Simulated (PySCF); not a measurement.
# How methods differ on the ionisation energy of Lr¹⁰⁰⁺

Lr¹⁰⁰⁺ [He] 2s1 (2S) → Lr¹⁰¹⁺ 1s2 (1S), as a difference of total energies. All numbers are calculated (PySCF 2.14, the spin-free X2C one-electron Hamiltonian (Gaussian nucleus), in an even-tempered Gaussian basis (20 s from 100 bohr⁻², ratio 2; 9 p from 150 bohr⁻², ratio 2.2; 6 d from 460 bohr⁻², ratio 2.2; 5 f from 690 bohr⁻², ratio 2.2; 5 g from 1000 bohr⁻², ratio 2.2; 4 h from 1500 bohr⁻², ratio 2.2)). The calculations carry no spin-orbit coupling.

```csv
method,ionisation energy (eV)
UHF,43808.7
B3LYP,43821.0
PW91,43829.7
```

For this ion Breit and QED terms and the two-electron picture change, all absent here, outweigh the differences among the methods.

For comparison: 43759 ± 6 eV (theoretical estimate listed by NIST; NIST Atomic Spectra Database, ionization energies).
